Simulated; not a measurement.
Ideal-gas functions of `[CH3][Sn]([OH])[Cl]` radical at 400 K and 1 bar, from a frequency run at PBE0-D4/def2-TZVP.

Molar mass 186.21 g/mol, point group C1 (symmetry number 1), electronic degeneracy 2, moments of inertia 120.013, 224.37, 284.279 u Å². Harmonic wavenumbers (cm⁻¹, unscaled): 34, 109, 125, 149, 255, 342, 478, 605, 722, 737, 814, 1159, 1428, 1438, 3072, 3184, 3197, 3880.

Use S(trans) = R[1.5 ln M + 2.5 ln T − 1.1517]; rotational temperatures θ = 24.2544 K / I; S(rot) = R[ln(√π/σ · √(T³/θAθBθC)) + 1.5]; for each mode x = 1.438777 ν̃/T, S = R[x/(eˣ − 1) − ln(1 − e⁻ˣ)] and H = RT x/(eˣ − 1); 1 cm⁻¹ = 0.0119627 kJ/mol; R = 8.31446 J/(mol·K).

Problem. By hand: the entropy, in J/(mol·K).

Solution. Translation 180.2. Rotation: θ = 0.2021, 0.1081, 0.0853 K, giving 118.1. Vibration, mode by mode: 25.79, 16.15, 15.03, 13.60, 9.32, 7.10, 4.76, 3.32, 2.38, 2.28, 1.83, 0.67, 0.30, 0.29, 0.00, 0.00, 0.00, 0.00, in all 102.8. Electronic 5.8. Sum 406.9 J/(mol·K).

Problem. By hand: H − E and G − E in kJ/mol, counted from the electronic energy.

Solution. Zero-point energy ½ × 21728 × 0.0119627 = 130.0; thermal vibration 19.2; translation, rotation and pV give 4 RT = 13.3. H − E = 162.5 kJ/mol, and G − E = 162.5 − 400 × 406.9/1000 = -0.3 kJ/mol.

Vibration gives 25 % of the entropy, 70.6 J/(mol·K) of it from the modes under 150 cm⁻¹: soft modes count most, and the harmonic formula is weakest for them. The sum counts one conformer and one mirror image; others add a mixing term.

Wall-clock times of runs on this molecule (8 atoms): PBE0-D4/def2-TZVP relaxation, 26 s; PBE0-D4/def2-TZVP vibrational analysis, 93 s. They ran on 4 threads of Arm Neoverse V2. The hosts were shared with other jobs. The program was a development build.
